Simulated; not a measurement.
Cartesian coordinates in Å:
```
O -0.5622 0.5289 -1.9559
C -0.2425 0.2536 -0.8289
Al 0.0381 1.3654 0.8660
C 0.0318 -1.2356 -0.5183
Br 0.5230 -1.2515 1.3824
H 1.4316 2.1000 1.0461
H -1.2417 1.7369 1.7251
H 0.8742 -1.6367 -1.0808
H -0.8523 -1.8611 -0.6357
```

Total charge 0; spin multiplicity 1.

Problem. List the PBE/def2-TZVPP orbital energies in eV. (An estimate is asked.)

Solution. The program gave: Occupied: -13090.20, -1683.31, -1517.70, -1517.62, -1517.60, -1506.45, -510.65, -271.23, -271.09, -230.09, -172.30, -172.06, -171.99, -106.73, -68.95, -68.90, -68.85, -68.84, -68.67, -68.67, -68.62, -68.59, -26.60, -21.43, -17.90, -14.09, -12.13, -11.46, -11.12, -10.27, -9.65, -8.80, -8.26, -8.02, -7.07, -5.39. Lowest empty: -2.61, -2.06, -1.56, 0.25, 0.79, 0.85, 1.53, 2.08.
